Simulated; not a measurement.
`F[BH][GaH][F]` + `OC(F)(F)F` → `FBOC(F)(F)F` + `[F][GaH2]` at 500 K and 1 bar (cleavage of the B–Ga bond).

Computed with an electronic-structure code on PBE0-D4/def2-TZVP structures; ΔE is electronic, products minus reactants. CBS: MP2 limit from def2 TZ/QZ plus the TZ coupled-cluster correction, frozen cores. For Ga outer-core shells are correlated without core-valence functions, which leaves a few kJ/mol of doubt a bond. Scalar relativity is left out up to krypton. One conformer a species, not always the lowest.

| species | CCSD(T)/CBS energy (Eh) | H − E (kJ/mol) | S (J/(mol·K)) |
| --- | --- | --- | --- |
| `F[BH][GaH][F]` | -2149.58538 | 97.8 | 376.3 |
| `OC(F)(F)F` | -413.21409 | 107.2 | 331.6 |
| `FBOC(F)(F)F` | -537.90160 | 135.6 | 398.3 |
| `[F][GaH2]` | -2024.95631 | 62.1 | 281.4 |

H − E and S are ideal-gas, rigid-rotor, harmonic terms from PBE0-D4/def2-TZVP, for one conformer and one mirror image of each species. 1 Eh = 2625.50 kJ/mol, R = 8.31446 J/(mol·K).

Question: By hand: ΔE, ΔH, ΔS and ΔG.

Answer: ΔE = (-537.90160) + (-2024.95631) − (-2149.58538) − (-413.21409) = -0.05844 Eh = -153.4 kJ/mol. Δ(H − E) = 135.6 + 62.1 − 97.8 − 107.2 = -7.3, so ΔH = -160.7 kJ/mol. ΔS = 398.3 + 281.4 − 376.3 − 331.6 = -28.2 J/(mol·K). ΔG = -160.7 − 500 × (-28.2)/1000 = -146.6 kJ/mol.

Question: By hand: the equilibrium constant, and the temperature at which ΔG would vanish if ΔH and ΔS stayed fixed.

Answer: log₁₀ K = −ΔG/(RT ln 10) = 15.3. ΔG = 0 at ΔH/ΔS = 5699 K, far beyond where these terms or the molecules hold.

ΔH outweighs TΔS. A doubt of 5 kJ/mol in ΔE shifts log₁₀ K by 0.5 here. Other conformers and mirror images would add mixing entropy, several J/(mol·K) or more a flexible species. Modes under 60 cm⁻¹, often nearly free rotors, make the harmonic entropy too high. These are equilibria of isolated gas molecules and say nothing of rates. Largest T1 diagnostic: 0.015 (customary marks: 0.02 for closed shells, 0.045 for open ones).

Wall times of runs on species here (4 to 8 atoms): PBE0-D4/def2-TZVP relaxation (4 runs), 9.5 to 43 s each; PBE0-D4/def2-TZVP vibrational analysis (4 runs), 27 to 85 s each. They ran on 2 to 4 threads of Arm Neoverse V1 or Intel Xeon Platinum 8488C (where recorded). Some hosts were shared, and the program was a development build.
